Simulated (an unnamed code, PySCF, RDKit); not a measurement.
Constitutional and geometric isomers with formula C3H5N. Gas-phase values, no solvent. One relaxed conformer stands for each flexible species; it need not be the lowest. Strings in code marks are SMILES.

Quantity: electronic energy of isomers of C3H5N relative to `CCC#N`, in kcal/mol. The restricted reference of `[H]/N=C\C=C` is unstable towards unrestricted orbitals. Force-field values (RDKit) are differences of steric energies, which aren't made for comparing isomers with other bonds.

Level 1: frozen-core MP2/cc-pVTZ // PBE0-D4/def2-TZVP (unnamed code)
Level 2: B3LYP/6-311+G** // PBE0-D4/def2-TZVP (PySCF)
Level 3: PBE/6-31G* // PBE0-D4/def2-TZVP (PySCF)
Level 4: UFF, relaxed from the DFT geometry (RDKit)

```json
[
 {"species": "`C#CNC`", "level 2": "45.9", "level 3": "49.8", "level 4": "-0.35"},
 {"species": "`N=C1CC1`", "level 2": "39.0", "level 3": "34.3", "level 4": "174.0"},
 {"species": "`NC1C=C1`", "level 2": "58.6", "level 3": "57.7", "level 4": "102.1"},
 {"species": "`[H]/N=C\\C=C` (C–C–C–N torsion 180°)", "level 2": "19.1", "level 3": "20.1", "level 4": "1.37"},
 {"species": "`C=C=NC`", "level 2": "27.4", "level 3": "25.7", "level 4": "0.41"},
 {"species": "`C1=CNC1`", "level 2": "42.5", "level 3": "37.3", "level 4": "23.2"},
 {"species": "`NC1=CC1`", "level 2": "51.9", "level 3": "49.4", "level 4": "99.5"},
 {"species": "`C=C=CN`", "level 2": "33.9", "level 3": "36.7", "level 4": "-0.35"}
]
```

Task: What does level 1 give for each, and how far do the other levels lie from it on average?

Result: 
- `C#CNC`: 50.4
- `N=C1CC1`: 43.1
- `NC1C=C1`: 60.9
- `[H]/N=C\C=C` (C–C–C–N torsion 180°): 25.4
- `C=C=NC`: 35.6
- `C1=CNC1`: 44.6
- `NC1=CC1`: 55.4
- `C=C=CN`: 43.5
Mean absolute difference from level 1, which has limits of its own, over these rows (drawn at random from the members that have all these levels): level 2 5.08 kcal/mol, level 3 6.00 kcal/mol, level 4 48.9 kcal/mol.
